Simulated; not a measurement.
`CN(C)[SiH](N)F` + `N[SiH](N)Cl` → `N[Si@H](F)N[Si@@H](N)Cl` + `CNC`  (ligand exchange at the Si–N bond)

Program: an electronic-structure code. Geometries: PBE0-D4/def2-TZVP. ΔE: electronic, gas phase. CCSD(T)/CBS adds triple-zeta CCSD(T) − MP2 to the extrapolated MP2 energy (def2 sets, frozen cores). Functionals use def2-TZVPP. B3LYP here is the variant with VWN-RPA as its local correlation; programs differ in this. One conformer a species, not always the lowest.

```json
{"level": "B3LYP-D4", "ΔE (kJ/mol)": "-3.4"}
{"level": "ωB97M-V", "ΔE (kJ/mol)": "-2.9"}
{"level": "MP2/def2-TZVPP", "ΔE (kJ/mol)": "-1.9"}
{"level": "CCSD(T)/def2-TZVPP", "ΔE (kJ/mol)": "-3.7"}
```

(1) What does CCSD(T)/CBS give? (Estimate.)

Largest T1 diagnostic among the species: 0.011.

Results:

(1) The program gave: -3.0 kJ/mol. The listed levels differ from it by -0.4, 0.1, 1.1, -0.7 kJ/mol.

In def2-TZVPP, CCSD(T) changes the Hartree–Fock value by +7.0 kJ/mol (the triples alone add +0.9 kJ/mol) and MP2 changes it by +8.9 kJ/mol.

CCSD(T)/CBS has its own doubt, a few kJ/mol and more with outer-core shells, so smaller differences from it don't rank the levels.

Wall times of runs on species here: PBE0-D4/def2-TZVP vibrational analysis (2 runs), 67 s to 2.4 min each. They ran on 2 threads (processor not recorded). Development build of the program.
